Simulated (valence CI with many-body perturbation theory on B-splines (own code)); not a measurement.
## Sg LXXXIII: E2, M1 decay

Computed by relativistic CI+MBPT: six valence electrons over a frozen Dirac-Fock core [Ar], a basis of 7 s, 7 p, 8 d, 6 f, 4 g, 1 h functions for each j, with the one-electron correlation potential Σ1 (screened to all orders), the two-electron term Σ2, the three-electron term Σ3, Breit, model QED; selected single and double excitations, second order for the rest, scaled by the run's own slope (own B-spline code, finite nucleus).

The last digits are not significant, and no measured levels were compared; by estimate large intervals hold to a few tenths of a per cent, small ones and those within an open d or f shell to about a per cent. Among the levels kept, up to 400 cm⁻¹ of a level comes from second order outside the variational space, and about a tenth of that is noise between levels of different J, which matters for small intervals. The list stops below the first excitations out of the core. Only levels of the ground parity were solved; by the run's estimate the other parity begins above the list, which can be wrong where configurations are misplaced.

Lines 1 to 20 of 20 in falling wavelength, among levels below 424.48 eV, chosen from the decays that carry over 1 % of a level's rate. Wavelengths and rates use the calculated energies. Electric multipoles are in the length gauge with retardation, E1 and E2 with the static RPA response of the core. M1 uses the relativistic operator with retardation. Weak lines are less certain than strong ones. Lines between different terms over intervals too small for the method are left out, as are lines whose strength nearly cancels. The highest levels of a list are the least certain. Branching is blank where the lifetime is uncertain.

Levels are named by their leading jj configuration (3d3/2^4 stands for four electrons in 3d with j = 3/2), which in mixed levels can hold well under half, so a name can repeat and another be missing. Letters in brackets count levels of one name in rising energy.

```tsv
λ vac (Å)	Upper	Lower	Type	A (s⁻¹)	Branch %
850.3	(3d3/2^4 3d5/2^2) J=2	(3d3/2^4 3d5/2^2) J=4	E2	1.06e-01	100.0
415.8	(3d3/2^3 3d5/2^3) J=0	(3d3/2^3 3d5/2^3) J=1	M1	1.62e+05	
360.8	(3d3/2^4 3d5/2^2) J=0	(3d3/2^4 3d5/2^2) J=2	E2	3.03e+01	100.0
250.2	(3d3/2^3 3d5/2^3) J=4 [b]	(3d3/2^3 3d5/2^3) J=4 [a]	M1	7.64e+04	1.8
37.31	(3d3/2^3 3d5/2^3) J=1	(3d3/2^4 3d5/2^2) J=0	M1	1.08e+08	14.3
34.66	(3d3/2^3 3d5/2^3) J=3 [a]	(3d3/2^4 3d5/2^2) J=2	M1	1.73e+08	26.7
33.82	(3d3/2^3 3d5/2^3) J=1	(3d3/2^4 3d5/2^2) J=2	M1	6.48e+08	85.7
33.41	(3d3/2^3 3d5/2^3) J=4 [a]	(3d3/2^4 3d5/2^2) J=4	M1	5.51e+08	100.0
33.30	(3d3/2^3 3d5/2^3) J=3 [a]	(3d3/2^4 3d5/2^2) J=4	M1	4.75e+08	73.3
32.65	(3d3/2^3 3d5/2^3) J=6	(3d3/2^4 3d5/2^2) J=4	E2	4.25e+04	100.0
32.51	(3d3/2^3 3d5/2^3) J=2	(3d3/2^4 3d5/2^2) J=2	M1	3.33e+08	99.9
32.50	(3d3/2^3 3d5/2^3) J=5	(3d3/2^4 3d5/2^2) J=4	M1	1.16e+08	99.7
32.35	(3d3/2^3 3d5/2^3) J=3 [b]	(3d3/2^4 3d5/2^2) J=2	M1	5.38e+07	31.4
31.27	(3d3/2^3 3d5/2^3) J=0	(3d3/2^4 3d5/2^2) J=2	E2	1.14e+06	
31.17	(3d3/2^3 3d5/2^3) J=3 [b]	(3d3/2^4 3d5/2^2) J=4	M1	1.17e+08	68.3
30.53	(3d3/2^3 3d5/2^3) J=4 [b]	(3d3/2^4 3d5/2^2) J=2	E2	5.75e+04	1.4
30.27	(3d3/2^3 3d5/2^3) J=3 [c]	(3d3/2^4 3d5/2^2) J=2	M1	7.17e+07	58.8
29.47	(3d3/2^3 3d5/2^3) J=4 [b]	(3d3/2^4 3d5/2^2) J=4	M1	3.76e+06	90.1
29.47	(3d3/2^3 3d5/2^3) J=4 [b]	(3d3/2^4 3d5/2^2) J=4	E2	2.39e+05	5.7
29.23	(3d3/2^3 3d5/2^3) J=3 [c]	(3d3/2^4 3d5/2^2) J=4	M1	5.00e+07	41.0
```

Time and hardware: the run behind this took 2.8 min on one thread of Intel Xeon at 2.3 GHz. The host was shared with other jobs, which can slow a run.
